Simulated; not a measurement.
Results of a calculation; reference values are marked as such.
Mn11+, 14 electrons, occupied as [He] 2s2 2p4 3s2 3p2 4f2 (not the ground configuration). Level of theory: non-relativistic Kohn-Sham, PBE, spin-polarised, spherical densities, point nucleus; open shells are filled with parallel spins first (a radial shooting solver on a logarithmic mesh with Libxc functionals).

X-ray form factor f0, the Fourier transform of the density (f0(0) = 14):

sin(theta)/lambda (1/angstrom)  f0 (electrons)
0.05                                    13.881
0.1                                     13.541
0.15                                    13.020
0.2                                     12.377
0.25                                    11.670
0.3                                     10.951
0.4                                      9.610
0.5                                      8.485
0.6                                      7.573
0.8                                      6.243
1                                        5.361
1.25                                     4.564
1.5                                      3.880
2                                        2.704

The calculation behind this took 0.17 s of wall time on one thread (processor not recorded).
